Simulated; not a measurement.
Spin states of WF6, started from a rough parent molecule geometry. Each multiplicity (1, 3) was relaxed separately from this start (or a copy with other small noise):

```xyz
7

W     -0.0054    -0.0243     0.0128
F      1.1000    -0.4476    -1.3325
F     -1.1082     0.4349     1.3651
F     -1.1398     0.8161    -1.1937
F     -0.8851    -1.6016    -0.1989
F      0.8932     1.6040     0.1282
F      1.1454    -0.7814     1.2189
```

Charge 0. Energies are electronic, without zero-point terms. Runs at multiplicity 5 are not shown (unconverged, doubtful or too high), so this orders the listed states alone. The multiplicity alone is fixed; the spatial state is the one that the search reached.

Task: Give the order of the spin states from PBE0/def2-TZVP with def2 ECPs (unrestricted).

Result: Singlet < triplet. The singlet lies lowest; the triplet follows 106.5 kcal/mol above it.

```
state    ΔE (kcal/mol)  <S²>  point group                                                          bonding  Hessian
-------  -------------  ----  -----------  ---------------------------------------------------------------  -------
singlet            0.0  0.00           Oh                                           same bonds, octahedral  minimum
triplet          106.5  2.01           C2  same bonds, six-coordinate with largest angles of 166° and 165°  minimum
```

- singlet: distances W1–F2 1.834 Å, W1–F3 1.834 Å, W1–F4 1.834 Å, W1–F5 1.834 Å, W1–F6 1.834 Å, W1–F7 1.834 Å; angles at W1 90, 90, 90, 90, 90, 90, 90, 90, 90, 90, 90, 90, 180, 180, 180°.
- triplet: distances W1–F2 1.852 Å, W1–F3 2.047 Å, W1–F4 1.827 Å, W1–F5 2.047 Å, W1–F6 1.852 Å, W1–F7 1.827 Å; angles at W1 58, 84, 84, 84, 84, 87, 92, 92, 98, 98, 108, 108, 165, 165, 166°.

Spin–orbit coupling is left out, which matters for heavy atoms.
